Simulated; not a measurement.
Results of a calculation; reference values are marked as such.
Task: The table gives one normalised radial function P(r) = r R(r) (large component) of Np71+ in [Ar] 3d4 (r in bohr). Level of theory: Dirac Kohn-Sham, PBE, spin-unpolarised, spherical densities, point nucleus; open shells are shared between the two j in proportion to 2j + 1 (a radial shooting solver on a logarithmic mesh with Libxc functionals).

r	P
0.001936	0.1306
0.002753	0.1846
0.003914	0.2641
0.005521	0.3761
0.007851	0.5351
0.01116	0.7381
0.01587	0.9526
0.02239	1.0802
0.03184	0.9443
0.04527	0.3320
0.06386	-0.6864
0.0908	-1.4738
0.1291	-0.8565
0.1836	1.1588
0.259	2.3312
0.3682	1.4192
0.5236	0.2892
0.7385	0.0162

Which n and l does it have? It may be an empty orbital.

Result: n = 4, l = 1: the number of nodes gives n - l - 1 = 2, the rise at small r points to l (for j = l - 1/2 the large component starts as r^gamma with gamma = sqrt(l^2 - (Z/c)^2) = 0.73 and the r^(l+1) term takes over further out; the orbital of l - 1 with the same j starts with the same power, but with a larger coefficient, and does not steepen), and the extent must fit the shell. The curve is that of 4p1/2; the two j differ most near the nucleus, where j = l - 1/2 has the larger amplitude, and in heavy atoms j = l - 1/2 is also the more compact. 4p1/2 (empty): eigenvalue -5325.6 eV, 2 radial nodes at r = 0.0511, 0.152 bohr, <r> = 0.260 bohr, 90 % of the charge inside 0.372 bohr.

Timing: the run behind this needed 0.09 s on one thread (processor not recorded).
